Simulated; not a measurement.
The numbers below are computed, except where a source is named.
Correlation energies from several functionals, in hartree. Species: P [Ne] 3s2 3p3; Be [He] 2s2; Og [Rn] 5f14 6d10 7s2 7p6; Rf4+ [Rn] 5f14. Code: a radial shooting solver on a logarithmic mesh with Libxc functionals. Model: non-relativistic Kohn-Sham, PBE, spin-polarised, spherical densities, point nucleus. Every spin shell is full or empty, so the densities are truly spherical. Functionals are evaluated on that one density, not self-consistently.

| functional | P | Be | Og | Rf4+ |
|---|---|---|---|---|
| PW92 | -1.1127 | -0.22437 | -12.886 | -11.044 |
| VWN5 | -1.1184 | -0.22511 | -12.934 | -11.087 |
| Wigner | -0.68831 | -0.18369 | -6.4050 | -5.4703 |
| PBE | -0.52490 | -0.085423 | -7.8584 | -6.6535 |
| PBEsol | -0.61603 | -0.10441 | -8.7232 | -7.3985 |
| LYP | -0.56727 | -0.095138 | -6.5808 | -5.6493 |
| P86 | -0.59554 | -0.093238 | -8.7845 | -7.4388 |
| PW91 | -0.57626 | -0.094175 | -8.3903 | -7.1181 |
| AM05 | -1.0070 | -0.19651 | -12.236 | -10.471 |
| TPSS | -0.53001 | -0.086894 | -7.8527 | -6.6501 |
| revTPSS | -0.54490 | -0.092460 | -7.9072 | -6.6931 |
| SCAN | -0.52345 | -0.083414 | -7.9069 | -6.7086 |
| B95 | -0.60086 | -0.092817 | -9.8547 | -8.3555 |
| Tao-Mo | -0.47855 | -0.064375 | -7.7220 | -6.5377 |

Time and hardware: 4 timed runs behind this needed 0.12 to 0.55 s of wall time each, on one thread (processor not recorded).
